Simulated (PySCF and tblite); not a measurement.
Results of a calculation; reference values are marked as such.
System: C₆H₁₁NS, numbered as in [CH3:1][NH:2]/[C:3]([CH3:4])=[CH:5]/[C:6]([CH3:7])=[S:8].

The path came from a restrained scan, a climbing-image band and a saddle search at GFN2-xTB; energies are revPBE/pcSseg-1 + D3(BJ)//GFN2-xTB, thermal terms GFN2-xTB. Rate constants are transition-state-theory values, counting equivalent paths, without tunnelling. Run with tblite and PySCF.

Task: Estimate the barrier and the room-temperature rate of the rotation about the C3–C5 bond (torsion N2–C3–C5–C6 from -180° to -17°, rising).

Result: The electronic barrier is 29.5 kcal/mol and ΔG‡(298 K) 27.9 kcal/mol, over a C1 saddle with an imaginary mode of 550i cm⁻¹ (GFN2-xTB). With 2 equivalent paths, k is 4.2×10⁻⁸ s⁻¹, a mean lifetime of the start of 270 days against this motion. The end lies 4.6 kcal/mol above the start in free energy.
